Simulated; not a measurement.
Task: All-electron atom: Og I in [Rn] 5f14 6d10 7s2 7p4 7d2 (a chosen configuration; the ground configuration is not known). Method: scalar-relativistic Kohn-Sham, exchange-only B88, spin-polarised, spherical densities, finite nucleus; open shells are filled with parallel spins first (spin-orbit coupling, left out, can overturn this in heavy ions); Fermi nuclear charge, rms radius 6.14 fm (estimated from 0.836 A^(1/3) + 0.57 fm); computed with a radial shooting solver on a logarithmic mesh with Libxc functionals. Some entries of the table are withheld. Estimate them.

orbital  occ.  eigenvalue (eV)  <1/r> (bohr^-1)  <r> (bohr)
1s up       1        -222713.3            217.3    0.008801
1s down     1        -222713.3            217.3    0.008801
2s up       1        -46636.34            51.20     0.03707
2s down     1        -46636.32            51.20     0.03707
2p up       3        -33547.06            33.78     0.03876
2p down     3        -33547.04            33.78     0.03876
3s up       1        -12679.59            17.90     0.09760
3s down     1        -12679.57            17.90     0.09760
3p up       3        -9214.720            13.26      0.1092
3p down     3        -9214.702            13.26      0.1092
3d up       5        -7347.145            11.78      0.1015
3d down     5        -7347.128            11.78      0.1015
4s up       1        -3738.875            7.770      0.2081
4s down     1        -3738.849            7.770      0.2081
4p up       3        -2620.836            6.068      0.2385
4p down     3        -2620.810            6.068      0.2385
4d up       5        -1912.433            5.389      0.2469
4d down     5        -1912.406            5.389      0.2469
4f up       7        -1285.185            5.008      0.2330
4f down     7        -1285.159            5.008      0.2330
5s up       1        -1038.786            3.701      0.4068
5s down     1        -1038.736            3.701      0.4068
5p up       3        -661.1738            2.939      0.4780
5p down     3        -661.1278            2.939      0.4780
5d up       5        -397.4573            2.520      0.5352
5d down     5        -397.4022            2.520      0.5352
6s up       1        -227.5964            1.741      0.8025
6s down     1        -227.4681            1.741      0.8025
5f up       7        -160.6076            2.113      0.6111
5f down     7        -160.5334            2.113      0.6111
6p up       3        -117.8043            1.332       1.000
6p down     3        -117.6676            1.332      0.9996
6d up       5         -41.9464              (1)         (2)
6d down     5         -41.5847              (3)         (4)
7s up       1         -33.6156           0.7312       1.778
7s down     1         -32.5116           0.7424       1.755
7p up       3              (5)           0.4957       2.541
7p down     1              (6)           0.5052       2.506
7d up       2          -1.1226           0.2330       5.451

Result: 
(1) 6d up <1/r> (bohr^-1): 0.9998
(2) 6d up <r> (bohr): 1.299
(3) 6d down <1/r> (bohr^-1): 1.006
(4) 6d down <r> (bohr): 1.290
(5) 7p up eigenvalue (eV): -12.0925
(6) 7p down eigenvalue (eV): -10.0798

Cost: the calculation behind this took 0.56 s of wall time on one thread (processor not recorded).
